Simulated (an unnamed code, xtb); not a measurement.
## CH2BrClSi: where a starting geometry ends

The starting geometry of this gas-phase singlet has its atoms placed at random.

```xyz
6

C    -1.1805   -0.8796    1.0925
Br   -1.3092    1.3322    0.2435
Cl    1.5490   -0.4075    1.2439
Si    0.2827   -1.0324   -0.5530
H    -0.0519   -0.0650    1.4638
H     1.0644    0.3858   -1.2415
```

One run relaxed it with r2SCAN-D4/def2-SVP. What is a likely outcome?

It ends as a structure with Br2 bridging C1 and Si4, given below by its coordinates. Distances that change by over a tenth: Si4–H6 (1.76 → 1.48 Å). Contacts that open: Cl3–H5 (1.65 → 3.69 Å). Contacts that close: C1–Si4 (2.21 → 1.80 Å), C1–H5 (1.44 → 1.11 Å), Br2–Si4 (2.96 → 2.33 Å).

The energy falls by 5.78 eV over 15 steps:

```tsv
step	E − E(last) (eV)
1	5.785
3	2.553
4	1.777
6	0.678
7	0.385
9	0.074
10	0.023
12	0.001
13	0.000
15	0.000
```

Final geometry (Å):

```yaml
atoms:
  - { symbol: C, position_ang: [-1.1151, -0.7277, 0.6619] }
  - { symbol: Br, position_ang: [-0.9409, 1.5246, 0.3982] }
  - { symbol: Cl, position_ang: [2.3442, -0.0439, 0.8889] }
  - { symbol: Si, position_ang: [0.4901, -0.2715, -0.0068] }
  - { symbol: H, position_ang: [-1.1605, -0.7779, 1.7674] }
  - { symbol: H, position_ang: [0.7367, -0.3700, -1.4603] }
```

From the same start GFN2-xTB ends elsewhere, at `Cl/[SiH]=C/Br`.

From so rough a start the end depends on the optimiser's path, so another program may land elsewhere. No frequencies were run, so the end isn't proven a minimum. Run with the unnamed code, 17 s on 2 threads of Intel(R) Xeon(R) 6975P-C (Granite Rapids), on a shared host.
